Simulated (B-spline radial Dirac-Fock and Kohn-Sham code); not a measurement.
# Scattering functions of Ar¹⁷⁺

System: the Ar¹⁷⁺ ion in the configuration 1s1.

Calculated with an atomic code on a B-spline grid, using relativistic Hartree-Fock (Dirac-Fock) wave functions, averaged over the configuration. f₀ is the Fourier transform of the spherical electron density, S the Waller-Hartree incoherent function, and s = sin θ/λ. The electron scattering factor follows from the Mott-Bethe formula f_e = 0.023934 Å⁻¹·(Z − f₀)/s².

```tsv
s (Å⁻¹)	f₀	S	f_e (Å)
0	1.000	0.000	–
0.07	1.000	0.001	83.038
0.08	1.000	0.001	63.576
0.1	0.999	0.001	40.689
0.12	0.999	0.002	28.257
0.14	0.999	0.003	20.761
0.17	0.998	0.004	14.080
0.2	0.997	0.005	10.174
0.24	0.996	0.008	7.065
0.29	0.994	0.011	4.840
0.35	0.992	0.016	3.323
0.42	0.988	0.023	2.308
0.51	0.983	0.034	1.566
0.61	0.975	0.049	1.095
0.73	0.965	0.069	0.765
0.88	0.950	0.098	0.527
1.06	0.928	0.138	0.364
1.27	0.899	0.191	0.254
1.53	0.859	0.262	0.175
1.84	0.805	0.351	0.122
2.21	0.737	0.457	0.085
2.65	0.654	0.573	0.059
3.19	0.554	0.693	0.041
```

f₀ starts at the number of electrons, 1. The sum of ⟨r²⟩ over the electrons is 0.009166 bohr². For an ion f_e diverges as s goes to zero, because of the net charge.
